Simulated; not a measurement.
Reactions of `O=C(O)C(=O)O`.

Calculated with an electronic-structure code (gas phase, PBE0-D4/def2-TZVP geometries, no zero-point term in ΔE). CCSD(T)/CBS is the MP2 limit (def2-TZVPP, def2-QZVPP) plus CCSD(T) − MP2 in def2-TZVPP, frozen cores. This one scheme is used for every species, atoms too. DFT in def2-TZVPP. Open shells (•) are unrestricted, without spin–orbit coupling. Spin–orbit coupling would lower the free atoms: a little for C, O. Each species was taken in one conformer, which may not be the lowest.

```tsv
reaction	HF/CBS(def2) (kJ/mol)	B2PLYP (kJ/mol)	ωB97M-V (kJ/mol)
`O=C(O)C(=O)O` → 2 C• + 2 H• + 4 O•	2342	3642	3694
`O=C(O)C(=O)O` + `CC(C)C` → `CC(C)(C)C(=O)O` + `O=CO`	-30	-28	-34
`O=C(O)C(=O)O` → 2 `O=[C]O`•	278	356	380
`O=C(O)C(=O)O` + H₂O → `O=C(O)O` + `O=CO`	-67	-46	-46
`O=C(O)C(=O)O` + `O[SiH2][SiH3]` → `O=C(O)O[SiH2][SiH3]` + `O=CO`	-60	-43	-48
```

(1) Give the CCSD(T)/CBS values in the same order. (An estimate is asked.)

Largest T1 diagnostic: 0.022, for `O=[C]O`•.

Results:

(1) The program gave: 3670, -38, 378, -37, -43 kJ/mol.

Wall times of runs on species here: PBE0-D4/def2-TZVP vibrational analysis (7 runs), 0.8 to 84 s each. They ran on 2 to 4 threads of various AMD EPYC, Arm Neoverse and Intel Xeon processors (where recorded). Some shared hosts; development build.
